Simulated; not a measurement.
Born–Oppenheimer molecular dynamics of ClGeH6OP (10 atoms, charge 0, multiplicity 1). It starts at the highest image of a converged band. Of that band: A structure lower than the first end lies on the path between it and the top, so the climb from that side starts below the end, which may itself be a saddle point or a shallow side well. Neighbouring images differ by up to 2.6 eV, so the band resolves the path poorly. A vibrational analysis at the climbing image gives one clearly imaginary mode, 1534i cm⁻¹: a first-order saddle point.

Level of theory: RKS B3LYP-D4/def2-SVP.

```yaml
ensemble: NVE (velocity Verlet)
time_step: 0.5 fs
steps_asked: 200
starting_velocities_drawn_for: 100 K
seed: 8931
```

Frames 2.5 fs apart, positions in Å.

Velocities at 50.0 fs (Å/ps):

```
Ge 6.19 4.15 -4.31
H -42.98 -35.97 41.86
O -0.58 -2.00 -3.58
H -12.80 -2.66 -5.57
H 41.05 22.93 -4.61
Cl -1.83 -2.75 2.64
P -9.34 -5.46 6.27
H -2.87 21.97 5.92
H 0.40 35.42 18.92
H -68.26 -44.11 25.56
```

```xyz
10
Properties=species:S:1:pos:R:3 time_fs=50.0 energy_less_start_eV=-1.348 T=1403
Ge -0.147 0.100 -0.081
H -0.300 0.959 1.225
O 1.407 -0.690 0.337
H 1.602 -1.350 -0.346
H -0.693 1.058 -1.204
Cl -0.738 -1.749 -1.410
P -2.523 -0.861 1.755
H -2.571 -0.606 0.319
H -1.176 -1.346 1.716
H -2.268 0.479 2.229
10
Properties=species:S:1:pos:R:3 time_fs=52.5 energy_less_start_eV=-1.399 T=1453
Ge -0.131 0.110 -0.092
H -0.405 0.853 1.312
O 1.406 -0.694 0.328
H 1.572 -1.360 -0.359
H -0.572 1.112 -1.212
Cl -0.742 -1.755 -1.403
P -2.547 -0.876 1.770
H -2.579 -0.547 0.356
H -1.178 -1.254 1.769
H -2.432 0.375 2.289
10
Properties=species:S:1:pos:R:3 time_fs=55.0 energy_less_start_eV=-1.512 T=1562
Ge -0.116 0.121 -0.103
H -0.496 0.717 1.339
O 1.405 -0.696 0.317
H 1.546 -1.373 -0.368
H -0.418 1.162 -1.214
Cl -0.747 -1.761 -1.395
P -2.573 -0.894 1.784
H -2.589 -0.480 0.427
H -1.184 -1.158 1.833
H -2.575 0.348 2.369
10
Properties=species:S:1:pos:R:3 time_fs=57.5 energy_less_start_eV=-1.636 T=1681
Ge -0.100 0.131 -0.114
H -0.565 0.570 1.294
O 1.404 -0.696 0.305
H 1.529 -1.384 -0.368
H -0.241 1.209 -1.213
Cl -0.752 -1.764 -1.385
P -2.602 -0.917 1.798
H -2.599 -0.403 0.498
H -1.195 -1.064 1.910
H -2.700 0.384 2.467
10
Properties=species:S:1:pos:R:3 time_fs=60.0 energy_less_start_eV=-1.601 T=1648
Ge -0.084 0.140 -0.126
H -0.621 0.441 1.208
O 1.406 -0.696 0.293
H 1.522 -1.397 -0.363
H -0.049 1.253 -1.210
Cl -0.758 -1.766 -1.374
P -2.632 -0.940 1.815
H -2.609 -0.312 0.545
H -1.220 -0.976 1.998
H -2.807 0.392 2.542
10
Properties=species:S:1:pos:R:3 time_fs=62.5 energy_less_start_eV=-1.613 T=1660
Ge -0.068 0.149 -0.139
H -0.693 0.356 1.146
O 1.410 -0.694 0.281
H 1.528 -1.415 -0.357
H 0.143 1.286 -1.197
Cl -0.764 -1.766 -1.361
P -2.665 -0.963 1.833
H -2.619 -0.223 0.587
H -1.264 -0.898 2.093
H -2.896 0.323 2.578
10
Properties=species:S:1:pos:R:3 time_fs=65.0 energy_less_start_eV=-1.689 T=1733
Ge -0.051 0.157 -0.155
H -0.793 0.324 1.131
O 1.418 -0.693 0.271
H 1.543 -1.431 -0.346
H 0.320 1.302 -1.168
Cl -0.771 -1.763 -1.348
P -2.700 -0.983 1.853
H -2.633 -0.160 0.654
H -1.325 -0.836 2.191
H -2.978 0.194 2.588
10
Properties=species:S:1:pos:R:3 time_fs=67.5 energy_less_start_eV=-1.660 T=1705
Ge -0.033 0.163 -0.172
H -0.891 0.337 1.112
O 1.430 -0.692 0.262
H 1.562 -1.444 -0.329
H 0.465 1.301 -1.122
Cl -0.777 -1.758 -1.333
P -2.736 -1.004 1.873
H -2.654 -0.134 0.747
H -1.391 -0.792 2.288
H -3.079 0.075 2.622
10
Properties=species:S:1:pos:R:3 time_fs=70.0 energy_less_start_eV=-1.790 T=1831
Ge -0.015 0.169 -0.190
H -0.952 0.386 1.044
O 1.445 -0.692 0.256
H 1.581 -1.462 -0.311
H 0.572 1.292 -1.073
Cl -0.784 -1.750 -1.318
P -2.773 -1.026 1.892
H -2.682 -0.127 0.839
H -1.455 -0.767 2.380
H -3.223 0.021 2.720
10
Properties=species:S:1:pos:R:3 time_fs=72.5 energy_less_start_eV=-1.889 T=1927
Ge 0.003 0.174 -0.209
H -0.971 0.459 0.927
O 1.464 -0.691 0.254
H 1.596 -1.482 -0.290
H 0.636 1.292 -1.036
Cl -0.792 -1.740 -1.302
P -2.810 -1.051 1.913
H -2.715 -0.107 0.896
H -1.518 -0.756 2.462
H -3.394 -0.021 2.843
10
Properties=species:S:1:pos:R:3 time_fs=75.0 energy_less_start_eV=-1.937 T=1973
Ge 0.022 0.177 -0.229
H -0.971 0.551 0.799
O 1.486 -0.691 0.254
H 1.601 -1.500 -0.262
H 0.664 1.311 -1.025
Cl -0.799 -1.728 -1.285
P -2.849 -1.074 1.937
H -2.752 -0.067 0.926
H -1.584 -0.754 2.533
H -3.550 -0.114 2.925
10
Properties=species:S:1:pos:R:3 time_fs=77.5 energy_less_start_eV=-2.092 T=2123
Ge 0.042 0.179 -0.249
H -0.990 0.659 0.706
O 1.509 -0.690 0.257
H 1.596 -1.521 -0.228
H 0.661 1.344 -1.046
Cl -0.807 -1.713 -1.268
P -2.890 -1.096 1.963
H -2.797 -0.032 0.965
H -1.652 -0.756 2.594
H -3.668 -0.271 2.941
```

Of the whole run (100 fs, mean temperature of the second half 2010 K): The conserved energy stayed within 0.089 meV per atom of its start (net change -0.028 meV per atom), so the integration is sound. The system heated up, since it started high on the potential surface and ran downhill. A run of 0.1 ps of so small a system gives no equilibrium averages. The orbitals stay closed-shell, which can raise the energy where a bond breaks towards radicals; this wasn't checked here.

Time of the run: 5.8 min on 4 threads of Arm Neoverse V1, with other jobs on the host, peak memory 0.28 GiB.
